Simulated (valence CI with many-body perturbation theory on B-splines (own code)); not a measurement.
# Hs4+: E2, M1 decay

Computed by relativistic CI+MBPT: four valence electrons over a frozen Dirac-Fock core [Rn] 5f14, a basis of 9 s, 9 p, 10 d, 8 f, 5 g, 3 h, 1 i functions for each j, with the one-electron correlation potential Σ1 (screened to all orders), the two-electron term Σ2, the three-electron term Σ3, Breit, model QED; selected single and double excitations, second order for the rest, scaled by the run's own slope (own B-spline code, finite nucleus).

No measured spectrum was set against this ion. As an estimate, terms of the open shell hold to 2 to 4 % of their energy, and close levels can change places; different configurations can be misplaced against each other by 1,000 to 8,000 cm⁻¹. Core correlation moves these levels by up to 15000 cm⁻¹, and in measured spectra 5 to 20 % of such shifts remained as error; rates that hang on mixing are uncertain with them.

Lines 1 to 50 of 119 in falling wavelength, among levels below 93150 cm⁻¹, chosen from the decays that carry over 1 % of a level's rate. Wavelengths and rates use the calculated energies, so an error of 2000 cm⁻¹ moves a line at 36540 Å by 73 % and its rate by three times that or more. Electric multipoles are in the length gauge, E1 and E2 with the static RPA response of the core. S is in atomic units (e²a₀⁴ for E2 and M2, e²a₀⁶ for E3), for M1 in squared Bohr magnetons. Weak lines are less certain than strong ones. Lines between different terms over intervals too small for the method are left out, as are lines whose strength nearly cancels.

Levels are named by their leading jj configuration (3d3/2^4 stands for four electrons in 3d with j = 3/2), which in mixed levels can hold well under half, so a name can repeat and another be missing. Letters in brackets count levels of one name in rising energy.

```
λ vac (Å)                       Upper                       Lower  Type   A (s⁻¹)  S (a.u.)
    36540         (6d3/2^3 6d5/2) J=4         (6d3/2^3 6d5/2) J=2    E2  4.01e-08  2.10e-02
    35380       (6d3/2^2 6d5/2^2) J=6       (6d3/2^2 6d5/2^2) J=5    M1  2.08e-01  4.44e+00
    34010            (6d3/2^3 7s) J=2            (6d3/2^3 7s) J=1    M1  8.24e-01  6.01e+00
    27480         (6d3/2^3 6d5/2) J=3         (6d3/2^3 6d5/2) J=2    M1  1.14e+00  6.14e+00
    21280  (6d3/2^2 6d5/2 7s) J=1 [a]   (6d3/2^2 6d5/2^2) J=2 [b]    M1  1.23e+00  1.32e+00
    20450  (6d3/2^2 6d5/2 7s) J=4 [a]   (6d3/2^2 6d5/2^2) J=4 [b]    M1  3.81e-01  1.09e+00
    20280  (6d3/2^2 6d5/2 7s) J=2 [a]       (6d3/2^2 6d5/2^2) J=1    M1  2.01e+00  3.10e+00
    19650       (6d3/2^2 6d5/2^2) J=5   (6d3/2^2 6d5/2^2) J=4 [a]    M1  1.46e+00  4.51e+00
    18220       (6d3/2^2 6d5/2^2) J=1       (6d3/2^2 6d5/2^2) J=0    M1  3.01e+00  2.03e+00
    16830   (6d3/2^2 6d5/2^2) J=2 [c]   (6d3/2^2 6d5/2^2) J=2 [b]    M1  2.62e+00  2.32e+00
    16240            (6d3/2^3 7s) J=2         (6d3/2^3 6d5/2) J=3    M1  4.55e-01  3.61e-01
    16050      (6d3/2^2 6d5/2 7s) J=5   (6d3/2^2 6d5/2^2) J=4 [b]    M1  2.87e+00  4.84e+00
    14580            (6d3/2^3 7s) J=1         (6d3/2^3 6d5/2) J=2    M1  3.27e-01  1.13e-01
    14360      (6d3/2^2 6d5/2 7s) J=5       (6d3/2^2 6d5/2^2) J=6    M1  4.81e-01  5.80e-01
    14260   (6d3/2^2 6d5/2^2) J=2 [a]            (6d3/2^3 7s) J=1    M1  2.14e+00  1.15e+00
    13810  (6d3/2^2 6d5/2 7s) J=1 [a]  (6d3/2^2 6d5/2 7s) J=2 [a]    M1  1.03e+00  3.01e-01
    13740         (6d3/2^3 6d5/2) J=2         (6d3/2^3 6d5/2) J=1    M1  1.09e+01  5.26e+00
    13700  (6d3/2^2 6d5/2 7s) J=3 [a]   (6d3/2^2 6d5/2^2) J=2 [a]    M1  1.53e+00  1.02e+00
    13070  (6d3/2^2 6d5/2 7s) J=4 [a]  (6d3/2^2 6d5/2 7s) J=3 [a]    M1  1.07e+01  8.00e+00
    13000   (6d3/2^2 6d5/2^2) J=4 [b]   (6d3/2^2 6d5/2^2) J=3 [a]    M1  5.67e+00  4.16e+00
    12090  (6d3/2^2 6d5/2 7s) J=2 [a]   (6d3/2^2 6d5/2^2) J=2 [a]    M1  6.14e-01  2.01e-01
    11790   (6d3/2^2 6d5/2^2) J=2 [c]  (6d3/2^2 6d5/2 7s) J=2 [a]    M1  1.30e+00  3.94e-01
    11560   (6d3/2^2 6d5/2^2) J=4 [b]   (6d3/2^2 6d5/2^2) J=4 [a]    M1  2.65e+00  1.37e+00
    10210      (6d3/2^2 6d5/2 7s) J=5       (6d3/2^2 6d5/2^2) J=5    M1  1.58e+00  6.86e-01
    10210            (6d3/2^3 7s) J=2         (6d3/2^3 6d5/2) J=2    M1  1.95e+00  3.84e-01
    10150   (6d3/2^2 6d5/2^2) J=3 [b]   (6d3/2^2 6d5/2^2) J=4 [a]    M1  9.47e-01  2.57e-01
     9663       (6d3/2^2 6d5/2^2) J=1            (6d3/2^3 7s) J=1    M1  8.20e+00  8.23e-01
     9654   (6d3/2^2 6d5/2^2) J=4 [c]  (6d3/2^2 6d5/2 7s) J=3 [a]    M1  1.46e+00  4.37e-01
     9490     (6d3/2 6d5/2^3) J=3 [a]   (6d3/2^2 6d5/2^2) J=4 [b]    M1  2.95e+00  6.55e-01
     9250   (6d3/2^2 6d5/2^2) J=2 [b]   (6d3/2^2 6d5/2^2) J=2 [a]    M1  5.81e+00  8.53e-01
     8962   (6d3/2^2 6d5/2^2) J=4 [c]       (6d3/2^2 6d5/2^2) J=5    M1  4.89e+00  1.17e+00
     8882   (6d3/2^2 6d5/2^2) J=3 [b]   (6d3/2^2 6d5/2^2) J=2 [a]    M1  4.59e+00  8.34e-01
     8795  (6d3/2^2 6d5/2 7s) J=3 [a]            (6d3/2^3 7s) J=2    M1  4.55e+01  8.04e+00
     8591   (6d3/2^2 6d5/2^2) J=4 [a]         (6d3/2^3 6d5/2) J=3    M1  9.67e+00  2.05e+00
     8215  (6d3/2^2 6d5/2 7s) J=1 [a]       (6d3/2^2 6d5/2^2) J=1    M1  1.83e+00  1.13e-01
     8104  (6d3/2^2 6d5/2 7s) J=2 [a]            (6d3/2^3 7s) J=2    M1  4.04e+00  3.98e-01
     8029  (6d3/2^2 6d5/2 7s) J=2 [b]  (6d3/2^2 6d5/2 7s) J=2 [a]    M1  1.11e+01  1.07e+00
     7973   (6d3/2^2 6d5/2^2) J=4 [a]         (6d3/2^3 6d5/2) J=4    M1  5.72e+01  9.67e+00
     7939   (6d3/2^2 6d5/2^2) J=3 [a]         (6d3/2^3 6d5/2) J=3    M1  4.28e+01  5.55e+00
     7786         (6d3/2^3 6d5/2) J=1               (6d3/2^4) J=0    M1  6.19e+01  3.25e+00
     7210   (6d3/2^2 6d5/2^2) J=2 [a]         (6d3/2^3 6d5/2) J=2    M1  2.55e+01  1.77e+00
     7075            (6d3/2^3 7s) J=1         (6d3/2^3 6d5/2) J=1    M1  5.54e-01  2.18e-02
     7075            (6d3/2^3 7s) J=1         (6d3/2^3 6d5/2) J=1    E2  1.35e-01  6.41e+00
     6951   (6d3/2^2 6d5/2^2) J=2 [c]   (6d3/2^2 6d5/2^2) J=3 [a]    M1  9.65e-01  6.01e-02
     6721      (6d3/2^2 6d5/2 7s) J=5   (6d3/2^2 6d5/2^2) J=4 [a]    M1  2.40e+00  2.97e-01
     6720   (6d3/2^2 6d5/2^2) J=2 [b]            (6d3/2^3 7s) J=2    M1  8.93e+00  5.02e-01
     6545  (6d3/2^2 6d5/2 7s) J=2 [a]            (6d3/2^3 7s) J=1    M1  2.77e+01  1.44e+00
     6540   (6d3/2^2 6d5/2^2) J=4 [c]   (6d3/2^2 6d5/2^2) J=3 [a]    M1  4.96e+00  4.63e-01
     6523   (6d3/2^2 6d5/2^2) J=3 [b]            (6d3/2^3 7s) J=2    M1  9.67e+00  6.97e-01
     6447  (6d3/2^2 6d5/2 7s) J=1 [a]   (6d3/2^2 6d5/2^2) J=2 [a]    M1  8.90e-01  2.65e-02
```

Timing: the run behind this took 7.2 min of wall time on one thread of Intel Xeon at 2.3 GHz. The host was shared with other jobs, which can slow a run.
